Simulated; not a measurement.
`CCCCCCCCO` + `NC(O)(F)F` → `CNC(O)(F)F` + `CCCCCCCO`  (substitution at a C–C bond)

Computed with an electronic-structure code on PBE0-D4/def2-TZVP structures; ΔE is electronic, products minus reactants. CCSD(T)/CBS is the MP2 limit (def2-TZVPP, def2-QZVPP) plus CCSD(T) − MP2 in def2-TZVPP, frozen cores. DFT in def2-TZVPP. B3LYP here is the variant with VWN-RPA as its local correlation; programs differ in this. Each species was taken in one conformer, which may not be the lowest.

| level | ΔE (kcal/mol) |
| --- | --- |
| PBE-D4 | 4.4 |
| r2SCAN-D4 | 4.2 |
| B3LYP-D4 | 4.0 |
| ωB97M-V | 4.5 |
| PBE0 | 4.0 |
| HF/def2-TZVPP | 2.6 |
| SCS-MP2/def2-TZVPP | 4.3 |
| CCSD(T)/def2-TZVPP | 4.5 |

What does CCSD(T)/CBS give? (Estimate.)

Computed: +4.6 kcal/mol. The listed levels differ from it by -0.2, -0.4, -0.6, -0.1, -0.6, -2.0, -0.3, -0.1 kcal/mol.

Largest T1 diagnostic among the species: 0.011.

In def2-TZVPP, CCSD(T) changes the Hartree–Fock value by +1.9 kcal/mol (the triples alone add +0.2 kcal/mol) and MP2 changes it by +2.4 kcal/mol. The D4 term adds +0.8 kcal/mol with B3LYP and +0.5 kcal/mol with PBE0; it sums over pairs of atoms, weighted by their polarisabilities, and B3LYP, whose exchange is more repulsive, gets the larger term.

CCSD(T)/CBS has its own doubt, a few kJ/mol and more with outer-core shells, so smaller differences from it don't rank the levels.

Wall times of runs on species here (8 to 27 atoms): PBE-D4/def2-TZVPP single point (4 runs), 2.7 to 7.5 s each on 2 to 4 threads, plus one NVIDIA H100 GPU for 2 of the runs; PBE0-D4/def2-TZVP vibrational analysis (2 runs), 1.8 to 2.6 min each on 2 to 4 threads. They ran on AMD EPYC 7R13 or Arm Neoverse V1 (where recorded). Some hosts and some GPUs were shared, so the times are rough. The program was a development build.
